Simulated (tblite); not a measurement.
Record of a relaxation.

Compound: C7H7N2 (doublet state).
Bonds: C1–C2 (double), C2–C3, C3–C4, C4–C5, C5–N6 (triple), C4–C7, C7–N8 (double), C4–C9, C2–C9. Hydrogens: H10, H11 on C1; H12, H13 on C3; H14 on C7; H15, H16 on C9.
Bond orders are those of one Lewis drawing.

Computed with GFN2-xTB (tblite), gas phase: L-BFGS steps from a force-field or distance-geometry start until the largest atomic force falls under 0.01 eV/Å. 9 of its 106 geometries are shown.

Step 0: E = -657.1408 eV, largest atomic force 9.247 eV/Å
```
atom  x, y, z in Å  |  force x, y, z in eV/Å
C1      2.345   -0.795    0.296   -1.773   0.837  -0.483
C2      1.159   -0.237   -0.031    2.691  -0.505   0.077
C3      0.073   -0.639   -0.980   -0.567  -0.179   0.728
C4     -0.838    0.320   -0.132   -0.841   0.100   0.406
C5     -1.656    1.211   -0.915   -1.850   1.623  -1.464
N6     -2.306    1.941   -1.557    1.757  -1.858   1.656
C7     -1.744   -0.370    0.949   -3.971  -6.060  -2.970
N8     -2.590   -1.500    0.606    5.369   7.196   2.212
C9      0.455    1.007    0.440   -0.652  -0.718   0.510
H10     2.656   -1.716   -0.169    0.039   0.092   0.129
H11     2.985   -0.327    1.026   -0.029  -0.150  -0.067
H12     0.217   -0.332   -2.023   -0.067   0.150   0.336
H13    -0.235   -1.689   -0.972    0.060   0.136   0.045
H14    -1.716   -0.007    1.987   -0.098  -0.255  -0.736
H15     0.436    1.208    1.519    0.088  -0.158  -0.192
H16     0.751    1.936   -0.055   -0.157  -0.251  -0.187
```

Step 13: E = -658.8009 eV, largest atomic force 0.098 eV/Å
```
atom  x, y, z in Å  |  force x, y, z in eV/Å
C1      2.337   -0.782    0.287   -0.023   0.000   0.004
C2      1.188   -0.232   -0.038    0.043   0.019  -0.043
C3      0.055   -0.645   -0.938   -0.026   0.013   0.005
C4     -0.851    0.327   -0.137   -0.031  -0.009  -0.003
C5     -1.683    1.206   -0.908    0.011   0.030  -0.038
N6     -2.299    1.932   -1.542    0.003  -0.030   0.044
C7     -1.750   -0.414    0.868   -0.010   0.032   0.008
N8     -2.468   -1.362    0.621    0.017   0.000   0.019
C9      0.424    0.963    0.468   -0.045  -0.018  -0.010
H10     2.664   -1.701   -0.165    0.035   0.001  -0.022
H11     2.987   -0.338    1.021    0.020   0.007   0.003
H12     0.182   -0.305   -1.967    0.017  -0.080  -0.005
H13    -0.239   -1.693   -0.930   -0.005   0.021  -0.001
H14    -1.678    0.021    1.875   -0.012   0.031  -0.034
H15     0.436    1.154    1.540   -0.019  -0.022  -0.022
H16     0.687    1.879   -0.066    0.024   0.004   0.095
```

Step 26: E = -658.8167 eV, largest atomic force 0.096 eV/Å
```
atom  x, y, z in Å  |  force x, y, z in eV/Å
C1      2.358   -0.765    0.258   -0.036  -0.007   0.014
C2      1.196   -0.235   -0.054   -0.016   0.003  -0.012
C3      0.055   -0.662   -0.940    0.034  -0.030   0.005
C4     -0.847    0.331   -0.164    0.044  -0.003   0.003
C5     -1.674    1.219   -0.927    0.008  -0.028   0.020
N6     -2.326    1.944   -1.527    0.032   0.003  -0.012
C7     -1.758   -0.380    0.852   -0.092   0.022  -0.018
N8     -2.440   -1.363    0.648    0.023  -0.024   0.000
C9      0.418    0.939    0.484    0.061  -0.020   0.029
H10     2.703   -1.674   -0.209    0.024   0.076   0.027
H11     2.995   -0.315    1.003    0.013  -0.038  -0.087
H12     0.187   -0.390   -1.989   -0.028   0.017   0.022
H13    -0.243   -1.706   -0.876   -0.016  -0.016  -0.019
H14    -1.735    0.129    1.825   -0.042   0.020  -0.003
H15     0.397    1.044    1.568    0.023   0.048   0.014
H16     0.708    1.893    0.037   -0.033  -0.023   0.018
```

Step 39: E = -658.8563 eV, largest atomic force 0.120 eV/Å
```
atom  x, y, z in Å  |  force x, y, z in eV/Å
C1      2.434   -0.715    0.147   -0.024   0.006   0.009
C2      1.214   -0.267   -0.054   -0.005   0.003   0.013
C3      0.045   -0.715   -0.889   -0.054   0.003  -0.032
C4     -0.836    0.308   -0.131   -0.062  -0.032   0.032
C5     -1.599    1.228   -0.927    0.042   0.000   0.008
N6     -2.230    1.957   -1.544    0.076  -0.010   0.000
C7     -1.866   -0.311    0.835   -0.069  -0.031  -0.024
N8     -2.366   -1.413    0.727    0.064   0.067   0.076
C9      0.429    0.858    0.569   -0.071   0.035   0.005
H10     2.822   -1.577   -0.364   -0.020  -0.007  -0.053
H11     3.092   -0.229    0.846    0.039   0.010   0.010
H12     0.136   -0.485   -1.950    0.047   0.034  -0.056
H13    -0.260   -1.755   -0.788   -0.016  -0.010   0.080
H14    -2.132    0.404    1.631    0.038  -0.082  -0.067
H15     0.401    0.868    1.658   -0.011  -0.022   0.025
H16     0.711    1.852    0.221    0.027   0.036  -0.026
```

Step 52: E = -658.8829 eV, largest atomic force 0.179 eV/Å
```
atom  x, y, z in Å  |  force x, y, z in eV/Å
C1      2.466   -0.641    0.024   -0.015   0.009  -0.023
C2      1.204   -0.272   -0.032   -0.022  -0.015   0.025
C3      0.023   -0.761   -0.826    0.003   0.004  -0.018
C4     -0.857    0.292   -0.107    0.028  -0.002   0.024
C5     -1.483    1.265   -0.957    0.062  -0.030   0.013
N6     -1.987    2.041   -1.630    0.027  -0.007   0.007
C7     -1.948   -0.282    0.808   -0.006  -0.130   0.047
N8     -2.229   -1.455    0.960    0.057   0.166  -0.036
C9      0.395    0.790    0.669    0.016   0.029  -0.016
H10     2.834   -1.444   -0.593    0.009   0.021   0.049
H11     3.175   -0.159    0.676   -0.032  -0.007  -0.023
H12     0.111   -0.610   -1.902   -0.044  -0.019   0.005
H13    -0.280   -1.789   -0.626    0.002   0.040  -0.013
H14    -2.461    0.528    1.346    0.000  -0.013   0.015
H15     0.340    0.692    1.755   -0.038  -0.025  -0.082
H16     0.689    1.813    0.423   -0.046  -0.022   0.025
```

Step 66: E = -658.8877 eV, largest atomic force 0.019 eV/Å
```
atom  x, y, z in Å  |  force x, y, z in eV/Å
C1      2.465   -0.621    0.002   -0.006   0.007  -0.001
C2      1.198   -0.270   -0.044   -0.001  -0.005  -0.007
C3      0.011   -0.770   -0.822   -0.003  -0.008  -0.003
C4     -0.862    0.290   -0.107   -0.002  -0.006  -0.002
C5     -1.450    1.273   -0.969    0.006   0.010  -0.003
N6     -1.910    2.064   -1.656    0.007  -0.012   0.008
C7     -1.952   -0.275    0.812    0.010   0.004   0.016
N8     -2.193   -1.450    1.002   -0.012   0.009  -0.008
C9      0.387    0.776    0.676    0.001  -0.007   0.004
H10     2.847   -1.424   -0.606   -0.007   0.010  -0.005
H11     3.169   -0.124    0.647   -0.009   0.009   0.004
H12     0.077   -0.644   -1.903    0.004  -0.001  -0.002
H13    -0.290   -1.793   -0.596    0.000  -0.008  -0.001
H14    -2.491    0.536    1.322    0.004  -0.004  -0.007
H15     0.319    0.629    1.755    0.004   0.006   0.010
H16     0.668    1.811    0.476    0.003  -0.004  -0.002
```

Step 79: E = -658.8884 eV, largest atomic force 0.032 eV/Å
```
atom  x, y, z in Å  |  force x, y, z in eV/Å
C1      2.469   -0.605   -0.015    0.006   0.001   0.000
C2      1.196   -0.278   -0.045   -0.011   0.019  -0.012
C3      0.006   -0.782   -0.815   -0.005  -0.002   0.001
C4     -0.864    0.283   -0.103    0.004   0.002   0.008
C5     -1.432    1.273   -0.970    0.022  -0.014   0.019
N6     -1.873    2.070   -1.662   -0.016   0.018  -0.019
C7     -1.964   -0.268    0.812    0.008  -0.001  -0.006
N8     -2.207   -1.440    1.016   -0.014  -0.007  -0.002
C9      0.385    0.761    0.687   -0.004   0.003   0.003
H10     2.863   -1.393   -0.633    0.000   0.000   0.007
H11     3.163   -0.096    0.632    0.013  -0.005  -0.009
H12     0.067   -0.663   -1.897    0.006  -0.004   0.000
H13    -0.294   -1.803   -0.582   -0.003  -0.007   0.005
H14    -2.509    0.551    1.302    0.003   0.002   0.002
H15     0.317    0.603    1.764   -0.004   0.002   0.000
H16     0.669    1.796    0.497   -0.005  -0.006   0.005
```

Step 92: E = -658.8894 eV, largest atomic force 0.030 eV/Å
```
atom  x, y, z in Å  |  force x, y, z in eV/Å
C1      2.482   -0.567   -0.054    0.002  -0.006  -0.002
C2      1.199   -0.278   -0.043   -0.002   0.016   0.000
C3      0.005   -0.807   -0.790    0.017  -0.005   0.005
C4     -0.862    0.271   -0.094   -0.007  -0.021  -0.007
C5     -1.393    1.269   -0.975   -0.001  -0.009   0.017
N6     -1.810    2.075   -1.672   -0.007   0.014  -0.024
C7     -1.994   -0.251    0.798    0.012   0.022   0.016
N8     -2.278   -1.414    1.000    0.001  -0.014  -0.019
C9      0.379    0.736    0.713   -0.013   0.006   0.001
H10     2.874   -1.345   -0.687    0.012   0.006  -0.005
H11     3.186   -0.041    0.567   -0.009  -0.012  -0.001
H12     0.056   -0.720   -1.876   -0.005  -0.004   0.007
H13    -0.287   -1.823   -0.524   -0.013   0.008   0.006
H14    -2.522    0.585    1.280   -0.004  -0.003   0.000
H15     0.303    0.540    1.783    0.006  -0.005   0.008
H16     0.655    1.780    0.563    0.011   0.007  -0.002
```

Step 105: E = -658.8902 eV, largest atomic force 0.008 eV/Å
```
atom  x, y, z in Å  |  force x, y, z in eV/Å
C1      2.486   -0.552   -0.069   -0.001   0.004  -0.003
C2      1.201   -0.275   -0.042    0.001  -0.003  -0.001
C3      0.004   -0.816   -0.775   -0.004   0.002  -0.001
C4     -0.860    0.269   -0.087    0.000   0.003   0.004
C5     -1.382    1.265   -0.977   -0.002  -0.007  -0.004
N6     -1.792    2.064   -1.686    0.002   0.003   0.000
C7     -2.006   -0.246    0.793    0.000  -0.002   0.001
N8     -2.335   -1.405    0.938    0.001  -0.001   0.000
C9      0.380    0.732    0.722    0.003  -0.002   0.002
H10     2.881   -1.322   -0.709    0.000  -0.002   0.002
H11     3.192   -0.022    0.547    0.001   0.001   0.000
H12     0.045   -0.749   -1.862    0.003   0.000  -0.001
H13    -0.287   -1.826   -0.488   -0.001   0.002  -0.001
H14    -2.499    0.587    1.313    0.002   0.003   0.002
H15     0.307    0.524    1.790   -0.005   0.002   0.002
H16     0.656    1.778    0.582    0.000  -0.003   0.000
```

Question: Summarise the path.

Answer: The energy falls by 168.79 kJ/mol from step 0 to step 105; nine tenths of that is first reached at step 5. It rises by more than 0.2 meV at step 2. The largest force goes from 9.247 to 0.008 eV/Å. Among the bonds C7=N8 changes most, from 1.453 to 1.214 Å; the atoms move by 0.553 Å rms after alignment.

Question: Follow the three bonds and two angles with the largest change from start to end.

Answer: 
| step | E above end (kJ/mol) | largest force (eV/Å) | C7=N8 (Å) | C1=C2 (Å) | C4–C7 (Å) | C4–C7–H14 (°) | C4–C7–N8 (°) |
| --- | --- | --- | --- | --- | --- | --- | --- |
| 0 | 168.79 | 9.247 | 1.453 | 1.352 | 1.570 | 119.3 | 121.0 |
| 5 | 16.14 | 1.084 | 1.225 | 1.302 | 1.576 | 113.6 | 125.3 |
| 9 | 9.83 | 0.266 | 1.216 | 1.312 | 1.535 | 114.0 | 126.6 |
| 14 | 8.54 | 0.090 | 1.214 | 1.314 | 1.540 | 111.4 | 125.8 |
| 18 | 8.06 | 0.104 | 1.214 | 1.315 | 1.537 | 110.8 | 126.0 |
| 23 | 7.40 | 0.079 | 1.213 | 1.315 | 1.540 | 110.9 | 126.6 |
| 27 | 6.97 | 0.100 | 1.214 | 1.315 | 1.539 | 111.0 | 126.5 |
| 32 | 5.49 | 0.228 | 1.213 | 1.312 | 1.547 | 111.0 | 125.1 |
| 37 | 3.68 | 0.169 | 1.215 | 1.316 | 1.537 | 111.3 | 125.2 |
| 41 | 2.77 | 0.114 | 1.213 | 1.315 | 1.542 | 110.3 | 126.3 |
| 46 | 1.81 | 0.136 | 1.215 | 1.316 | 1.536 | 110.1 | 126.9 |
| 50 | 0.98 | 0.100 | 1.213 | 1.315 | 1.539 | 109.8 | 127.5 |
| 55 | 0.47 | 0.052 | 1.213 | 1.315 | 1.534 | 110.5 | 126.2 |
| 59 | 0.37 | 0.058 | 1.215 | 1.315 | 1.534 | 110.8 | 126.2 |
| 64 | 0.26 | 0.040 | 1.214 | 1.315 | 1.534 | 110.9 | 126.2 |
| 68 | 0.23 | 0.027 | 1.214 | 1.315 | 1.534 | 110.8 | 126.2 |
| 73 | 0.22 | 0.026 | 1.214 | 1.315 | 1.533 | 110.7 | 126.3 |
| 78 | 0.19 | 0.023 | 1.214 | 1.315 | 1.533 | 110.8 | 126.2 |
| 82 | 0.17 | 0.013 | 1.214 | 1.315 | 1.534 | 110.7 | 126.4 |
| 87 | 0.14 | 0.048 | 1.214 | 1.315 | 1.534 | 110.7 | 126.4 |
| 91 | 0.09 | 0.030 | 1.214 | 1.315 | 1.534 | 110.6 | 126.5 |
| 96 | 0.06 | 0.022 | 1.214 | 1.315 | 1.533 | 110.5 | 126.4 |
| 100 | 0.02 | 0.032 | 1.214 | 1.315 | 1.534 | 110.6 | 126.3 |
| 105 | 0.00 | 0.008 | 1.214 | 1.315 | 1.533 | 110.7 | 126.3 |

What follows is the cost of the whole relaxation. Time: 0.69 s. Hardware: one thread, Arm Neoverse V1 (aarch64), shared host.
